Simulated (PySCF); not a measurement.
# Identify the compound

An unknown has the formula C5H9FO2Si. Its calculated NMR data are:

1H NMR (400 MHz, computed): δ 6.75 (m, 1H), 5.15 (m, 1H), 5.03 (m, 1H), 4.48 (m, 1H), 3.81 (m, 1H), 3.56 (m, 1H), 3.46 (s, 3H).

13C{1H} NMR (computed): δ 182.8 (C), 128.5 (CH), 77.7 (CH), 62.4 (CH2), 57.4 (CH3).

Level of theory: GFN2-xTB geometry, shieldings: GIAO PBE0/pcSseg-1, in PySCF 2.14.0 with density-fitted response routines (no solvent, equivalent nuclei averaged, non-relativistic, single conformer).

Shifts are taken against calculated references (same method and geometry level): 1H (σ = 31.72 ppm) and 13C (σ = 186.93 ppm) vs TMS.

Which of these isomers gave the spectra?
A. COC[SiH2]/C(F)=C\C=O
B. C/C(=C/C=O)O[SiH2]CF
C. CO[C@@H]1C=C(F)[SiH2]OC1
D. CC(=O)C[SiH2]O/C=C/F

Results:

C. 

- Rings plus π bonds: 2 (1 ring in the answer).
- 5 carbon signals for 5 carbons: no two carbons are equivalent.
- Carbon types of the structure: 1 × C, 2 × CH, 1 × CH2, 1 × CH3, leaving 2 H on heteroatoms.
- δC 182.8: fully substituted alkene carbon.
- δC 128.5: alkene CH; an sp2 carbon of a C=C bond.
- δC 77.7: allylic sp3 CH bonded to O; pulled downfield by the heteroatom.
- δC 62.4: sp3 CH2 bonded to O; deshielded by the electronegative neighbour.
- δC 57.4: methyl carbon bonded to O; the inductive effect lowers its shielding.

The others: C/C(=C/C=O)O[SiH2]CF would give 5 signals for carbon-bound and other non-exchanging H, not 7; CC(=O)C[SiH2]O/C=C/F would give 5 signals for carbon-bound and other non-exchanging H, not 7; COC[SiH2]/C(F)=C\C=O would give 5 signals for carbon-bound and other non-exchanging H, not 7.

Splittings by 19F in the carbon and heteronuclear signals aren't shown, as no couplings were computed. Shifts are as computed. Against solution values, carbons near 30 ppm lie about +3 ppm off and those near 130 ppm about +5 ppm. Of 1309 compounds with measured shifts, 239 miss one by over three times the rms of a fit or turn the order of signals round; such compounds aren't used in these exercises. No couplings were computed; multiplicities are counted from neighbouring protons, with m where these are inequivalent, close in shift, in a saturated or five-membered ring or joined by F or P, and br s for small geminal =CH2 splittings.

Run times: 4 timed runs behind this (PBE0/pcSseg-1 NMR shielding; inputs of 18 atoms) took 38 to 73 s of wall time each, on one thread of Arm Neoverse N1 or Arm Neoverse V2. The hosts were shared, so the times are rough.
